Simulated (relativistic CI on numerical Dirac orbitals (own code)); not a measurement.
## One change at a time: Ds XXVII

Base calculation: Dirac-Coulomb-Breit CI, KLI orbitals optimised for each configuration, model QED (radiative potential, 1s self-energy scaled to tabulated hydrogen-like ionisation energies), unscaled Slater integrals.

CI space (outside the closed core [Xe] 4f14): 5d¹⁰5f⁴6s², 5d¹⁰5f⁵6s, 5d¹⁰5f⁴6s6p, 5d¹⁰5f³6s²6p, 5d¹⁰5f³6s²5g, 5d⁹5f⁵6s², 5d¹⁰5f³6s²6d, 5d¹⁰5f³6s²7s, 5d¹⁰5f³6s²7d, 5d¹⁰5f²6s²6p², 5d¹⁰5f²6s6p³, 5d¹⁰5f6s²6p³, 5d¹⁰5f6s²5g6p², 5d¹⁰5f6s²6p²6d. Double excitations out of closed p, d and f shells are left out; levels of such configurations are missing from the list, as are those of other unlisted configurations, and high levels can miss mixing partners.

Variants: (1) only the first configuration; (2) one mean potential for all configurations. Shifts of the energy above 5d¹⁰5f⁴6s² ⁵I4, in cm⁻¹, for the lowest level and the first level of each name with at least 55 % of one term (blank where a level changes its place among those of its configuration and J or its character, or is not in the variant):

```
         Level      Base    Δ(1)     Δ(2)
5d¹⁰5f⁴6s² ⁵I4       0.0     0.0      0.0
5d¹⁰5f⁴6s² ⁵I5   42041.0  -285.9    +40.3
5d¹⁰5f⁴6s² ⁵F1   59334.5  +347.0    +36.1
5d¹⁰5f⁵6s ⁷F°0   66591.2          +2820.8
5d¹⁰5f⁴6s² ³P0   67348.3  +610.2     -8.2
5d¹⁰5f⁴6s² ⁵D1  104854.6  +185.2    +26.5
5d¹⁰5f⁴6s² ³P1  123995.4  +125.2    +71.7
```

At this charge transitions that keep the count of f electrons are usually good to a few per cent. Terms inside the open d or f shell come out 10 to 20 % too wide with unscaled integrals. Levels that differ in their count of f electrons can be misplaced by several ten thousand cm⁻¹, since the correlation energy of f electrons is missing or only estimated; rates across such gaps can be off by orders of magnitude.

Ionisation energy from one configuration of each of the two ions, the ground ones as tabulated or assumed: base 680.508 eV.

LS names give the leading component of a level, which can be under half, so a name can repeat, a term be missing and a line seem to break the LS rules.

Run times: 3 timed runs behind this needed 0.13 to 8 s of wall time each, on one thread of Arm Neoverse V2. The hosts were shared, so the times are rough.
